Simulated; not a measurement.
Reactions of C₂H₉BSi₂, SMILES `[SiH3][SiH]1CBC1`.

Computed with an electronic-structure code on PBE0-D4/def2-TZVP structures; ΔE is electronic, products minus reactants. CCSD(T)/CBS is the MP2 limit (def2-TZVPP, def2-QZVPP) plus CCSD(T) − MP2 in def2-TZVPP, frozen cores. This one scheme is used for every species. Functionals use def2-TZVPP. For Ge outer-core shells are correlated without core-valence functions, which leaves a few kJ/mol of doubt a bond. Scalar relativity is left out up to krypton. Each species was taken in one conformer, which may not be the lowest.

| reaction | HF/CBS(def2) (kcal/mol) | B2PLYP (kcal/mol) | ωB97M-V (kcal/mol) | CCSD(T)/CBS(def2) (kcal/mol) |
| --- | --- | --- | --- | --- |
| `[SiH3][SiH]1CBC1` → `BC(=C)[SiH2][SiH3]` | 10.4 | 20.1 | 24.4 | 22.4 |
| `[SiH3][SiH]1CBC1` + `[CH3][GeH]([F])[F]` → `B1C[SiH2]C1` + `[CH3][Ge]([F])([F])[SiH3]` | -3.3 | -3.1 | -3.2 | -2.4 |
| `[SiH3][SiH]1CBC1` + `CC(=N)[SiH3]` → `C/C([SiH3])=N\[SiH3]` + `B1C[SiH2]C1` | -9.5 | -6.3 | -6.0 | -4.8 |
| `[SiH3][SiH]1CBC1` + `OBN[SiH3]` → `OBN([SiH3])[SiH3]` + `B1C[SiH2]C1` | -13.7 | -10.5 | -11.4 | -10.7 |
| `[SiH3][SiH]1CBC1` → `CBC1[SiH2][SiH2]1` | 8.0 | 8.0 | 8.4 | 8.6 |
| `[SiH3][SiH]1CBC1` + `[OH][GeH2][SiH3]` → `[SiH3][O][GeH2][SiH3]` + `B1C[SiH2]C1` | -31.9 | -25.0 | -24.5 | -23.8 |
| `[SiH3][SiH]1CBC1` + HCl → `Cl[SiH]1CBC1` + SiH₄ | -30.1 | -24.8 | -25.2 | -23.2 |
| `[SiH3][SiH]1CBC1` → `CB[SiH]1C[SiH2]1` | 26.8 | 14.4 | 14.5 | 14.0 |
| `[SiH3][SiH]1CBC1` → `B1C[SiH2]C1` + `[SiH2]` | 50.0 | 55.5 | 55.2 | 57.4 |
| `[SiH3][SiH]1CBC1` + `F[SiH2]N[SiH3]` → `F[SiH2]N[SiH2][SiH3]` + `B1C[SiH2]C1` | 1.0 | 1.6 | 1.5 | 1.8 |

Largest T1 diagnostic: 0.014, for `[SiH2]`.

Wall-clock times of runs on species here (2 to 14 atoms): PBE0-D4/def2-TZVPP single point (19 runs), 0.2 to 6 s each on 2 to 4 threads; CCSD(T)/def2-TZVPP single point (19 runs), 0.25 s to 17 min each on 2 to 4 threads, plus one NVIDIA H100 GPU for 2 of the runs. They ran on various AMD EPYC, Arm Neoverse and Intel Xeon processors (where recorded). Some hosts and some GPUs were shared, and the program was a development build.
